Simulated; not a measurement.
Al(Cl)3(NH3) cation (AlCl3H3N), SMILES N.[Al]([Cl])([Cl])[Cl] (of its parts, which are bonded in the computed structure), charge +1, multiplicity 2.

The structure is a stationary point at r2SCAN-D4/def2-SVP. The spin state was assumed, not searched. The isomer is the one that the SMILES or the coordinates give; other isomers of the formula were not compared.

Two levels are set side by side: PBE/def2-SVPD and PBE0/def2-SVPD. Energy differences of separate SCF runs at the same geometry; the states with an electron removed or added have multiplicity 3 and 1. Differences are taken from unrounded values.

```
quantity                          PBE0    PBE  PBE minus PBE0
-------------------------------  -----  -----  --------------
vertical ionisation energy (eV)  16.01  15.81           -0.20
vertical electron affinity (eV)  10.39   9.83           -0.55
```
